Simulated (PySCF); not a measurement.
Job file and geometry (Å, from GFN2-xTB) of an NMR shielding run on SMILES COC/C=C/[Si@@H](C#N)C=O, C$_{6}$H$_{9}$NO$_{2}$Si, PySCF 2.14.0, density-fitted response routines, GIAO PBE0/pcSseg-1 NMR shielding, non-relativistic, gas phase; density fitting, a coarse starting grid and PySCF grid level 2 are the driver's defaults:

```
$ OMP_NUM_THREADS=1 python probes_run.py task.json out

{"job": {"kind": "nmr", "xc": "PBE0", "basis": "pcSseg-1"}, "charge": 0, "multiplicity": 1}
C      3.147371     0.555637     0.166070
O      2.708922     0.521243    -1.169535
C      1.632398    -0.360803    -1.381261
C      0.359922     0.091088    -0.725427
C     -0.496815    -0.717549    -0.109725
Si    -2.106557    -0.177812     0.694594
C     -2.247488     1.675486     0.495438
N     -2.318118     2.812409     0.375195
C     -3.571527    -0.911789    -0.321445
O     -4.228397    -1.846367     0.055526
H      4.001622     1.228470     0.192361
H      2.366586     0.928750     0.838960
H      3.457012    -0.440963     0.505125
H      1.893997    -1.378027    -1.048038
H      1.488621    -0.374563    -2.468041
H      0.178439     1.156257    -0.787377
H     -0.259924    -1.776063    -0.072472
H     -2.226978    -0.518673     2.110615
H     -3.788889    -0.457478    -1.312533
```

**Question.** What does the program print?

**Answer.** 
```
coarse grid: 16960 points
cycle   1  E = -727.7269371213  dE =  1.261e+00  |g| = 9.447e-01  |ddm| = 3.981e+00
cycle   2  E = -727.1169053440  dE =  6.100e-01  |g| = 1.976e+00  |ddm| = 2.193e+00
cycle   3  E = -727.9000975344  dE = -7.832e-01  |g| = 2.348e-01  |ddm| = 1.611e+00
cycle   4  E = -727.9093908537  dE = -9.293e-03  |g| = 1.172e-01  |ddm| = 2.357e-01
cycle   5  E = -727.9116581579  dE = -2.267e-03  |g| = 4.553e-02  |ddm| = 8.247e-02
cycle   6  E = -727.9120618403  dE = -4.037e-04  |g| = 1.404e-02  |ddm| = 3.359e-02
cycle   7  E = -727.9120984301  dE = -3.659e-05  |g| = 4.614e-03  |ddm| = 1.016e-02
cycle   8  E = -727.9121025290  dE = -4.099e-06  |g| = 1.032e-03  |ddm| = 3.587e-03
final grid: 160936 points
cycle   9  E = -727.9917060391  dE = -1.755e-05  |g| = 1.507e-02  |ddm| = 2.826e-02
cycle  10  E = -727.9916202548  dE =  8.578e-05  |g| = 2.626e-02  |ddm| = 2.618e-02
cycle  11  E = -727.9917475433  dE = -1.273e-04  |g| = 3.464e-03  |ddm| = 1.765e-02
cycle  12  E = -727.9917498955  dE = -2.352e-06  |g| = 5.579e-04  |ddm| = 2.279e-03
cycle  13  E = -727.9917499473  dE = -5.186e-08  |g| = 2.149e-04  |ddm| = 5.764e-04
cycle  14  E = -727.9917499545  dE = -7.156e-09  |g| = 1.161e-04  |ddm| = 1.755e-04
cycle  15  E = -727.9917499572  dE = -2.733e-09  |g| = 2.586e-05  |ddm| = 7.817e-05
cycle  16  E = -727.9917499574  dE = -1.405e-10  |g| = 6.437e-06  |ddm| = 2.433e-05
converged SCF energy = -727.9917499574

GIAO shielding tensors (ppm)
atom      isotropic    diamagn.    paramagn.     s11        s22        s33       span
  0 C      127.011     247.914    -120.904     94.725    106.269    180.038     85.313
  1 O      306.482     392.334     -85.853    257.313    313.864    348.268     90.955
  2 C      105.966     248.238    -142.272     79.303     96.209    142.384     63.081
  3 C       15.389     259.957    -244.568   -105.875      8.277    143.767    249.642
  4 C       65.135     263.486    -198.351    -41.583     68.478    168.510    210.094
  5 Si     417.417     881.102    -463.685    392.463    398.679    461.107     68.644
  6 C       64.984     264.211    -199.227    -46.630    -44.444    286.027    332.658
  7 N     -104.700     337.811    -442.510   -307.420   -302.529    295.849    603.269
  8 C      -50.378     254.190    -304.567   -150.350    -87.905     87.122    237.471
  9 O     -606.419     394.782   -1001.202  -1660.160   -560.477    401.379   2061.539
 10 H       27.799      28.354      -0.555     24.105     25.516     33.776      9.671
 11 H       28.213      32.707      -4.494     24.019     27.688     32.932      8.913
 12 H       28.688      29.995      -1.307     25.510     26.246     34.309      8.799
 13 H       27.859      32.229      -4.369     23.580     28.758     31.240      7.660
 14 H       26.753      29.621      -2.868     22.877     26.694     30.687      7.810
 15 H       24.319      36.952     -12.633     20.169     23.829     28.959      8.789
 16 H       25.929      34.647      -8.718     24.227     25.065     28.494      4.267
 17 H       27.195      28.297      -1.102     24.259     25.223     32.103      7.843
 18 H       19.865      26.874      -7.009     14.833     20.512     24.250      9.417
```

**Question.** Turn these shieldings into chemical shifts. Referencing at the same level of theory: TMS for ¹³C (σ = 186.93 ppm) and ²⁹Si (σ = 349.16 ppm) and ¹H (σ = 31.72 ppm); H2O for ¹⁷O (σ = 336.08 ppm); NH3 for ¹⁵N (σ = 267.73 ppm).

**Answer.** Averaging equivalent atoms: C 8: 237.3; C 3: 171.5; C 6: 121.9; C 4: 121.8; C 2: 81.0; C 0: 59.9; O 9: 942.5; O 1: 29.6; Si 5: -68.3; N 7: 372.4; H 18: 11.85; H 15: 7.40; H 16: 5.79; H 14: 4.96; H 17: 4.52; H 13: 3.86; H 10/11/12: 3.48 ppm. Unscaled 17O shifts of doubly bonded oxygen tend to come out too high, by tens of ppm or more. Experimental scales use liquid or dissolved standards, which lie at an offset from isolated NH3 (liquid NH3: subtract about 20 ppm) and H2O (liquid H2O: subtract about 36 ppm). Unscaled 15N shifts of sp2 nitrogen come out 20 to 40 ppm too high even then.

Size and cost of the density-fitted run: 222 basis functions, 2.3 min wall time on 1 thread of an Intel Xeon, shared host; peak memory 1.1 GiB.
